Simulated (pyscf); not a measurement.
# Concerted two-bond exchange: H₂B–SiH₃ -> H₂B–SiH₃

Gas phase, singlet surface, charge 0. Bonds broken: B1–H5, Si2–H3. Bonds formed: B1–H3, Si2–H5. Structures and frequencies: ωB97X-D3(BJ)/def2-SVP in PySCF. MP2 and CC: frozen core, UHF for open shells. ΔMP2 is the change of the MP2 total energy from the triple- to the quadruple-zeta basis.

Transition state (Å):

```xyz
7

B     -1.4000    -0.6538    -0.1707
Si    -0.1724     0.7384    -0.5289
H     -0.3867    -1.3736    -0.1191
H     -2.3787    -1.1514    -0.6608
H     -1.5682    -0.0664     0.9130
H     -0.1200     2.0297     0.2312
H      1.2459     0.5180    -0.9620
```

One imaginary mode, 552i cm⁻¹; descent along it reached the two sides named, in the forms told below.

```json
[
 {"bond": "B1–H5", "change": "breaks", "reactant side (Å)": "1.206", "saddle": "1.244", "product side": "1.428"},
 {"bond": "Si2–H3", "change": "breaks", "reactant side (Å)": "1.668", "saddle": "2.162", "product side": "2.7"},
 {"bond": "B1–H3", "change": "forms", "reactant side (Å)": "1.428", "saddle": "1.244", "product side": "1.206"},
 {"bond": "Si2–H5", "change": "forms", "reactant side (Å)": "2.7", "saddle": "2.162", "product side": "1.668"}
]
```

Electronic energies relative to the reactant's lowest minimum found (kcal/mol):

```
level                             barrier  reaction energy  reverse barrier
--------------------------------  -------  ---------------  ---------------
ωB97X-D3(BJ)/def2-TZVP               19.4              0.0             19.4
PBE/def2-TZVP                        10.7              0.0             10.7
r²SCAN/def2-TZVP                     14.4              0.0             14.4
B3LYP-D3(BJ)/def2-TZVP               16.8              0.0             16.8
PBE0-D3(BJ)/def2-TZVP                14.6              0.0             14.6
M06-2X/def2-TZVP                     17.1              0.0             17.1
ωB97M-D3(BJ)/def2-TZVP               16.2              0.0             16.2
HF/def2-TZVP                         32.9              0.0             32.9
MP2/def2-QZVPP                       18.3              0.0             18.3
CCSD/def2-TZVPP                      21.1              0.0             21.1
CCSD(T)/def2-TZVPP                   19.0              0.0             19.0
CCSD(T)/def2-TZVPP + ΔMP2(QZVPP)     19.0              0.0             19.0
```

With CCSD(T)/def2-TZVPP + ΔMP2(QZVPP) energies and thermal terms (ideal gas, 1 atm, RRHO with modes under 100 cm⁻¹ raised to 100, one conformer, R ln 2 for chiral ones without a mode under 150 cm⁻¹), in kcal/mol:

```json
[
 {"T (K)": "298", "ΔH‡": "18.4", "ΔG‡": "19.4", "ΔH": "0.0", "ΔG": "0.0"},
 {"T (K)": "600", "ΔH‡": "17.8", "ΔG‡": "20.7", "ΔH": "0.0", "ΔG": "0.0"},
 {"T (K)": "900", "ΔH‡": "17.1", "ΔG‡": "22.4", "ΔH": "0.0", "ΔG": "0.0"},
 {"T (K)": "1200", "ΔH‡": "16.5", "ΔG‡": "24.2", "ΔH": "0.0", "ΔG": "0.0"}
]
```

On both sides the descent ends in a hydrogen-bridged form of H₂B–SiH₃, with one H 1.428 Å from B and 1.668 Å from Si (no frequency run). It lies 4.8 kcal/mol over the lowest minimum found, which has no bridge, and 14.6 kcal/mol under the saddle at ωB97X-D3(BJ)/def2-TZVP. The saddle thus links two bridged forms; going between a bridged form and the lowest minimum is a step of its own, whose saddle was not sought here. This is the saddle that the search found; another between the same sides may lie lower. The CCSD(T) − MP2 part came from the unnamed code, without density fitting, on the same reference.
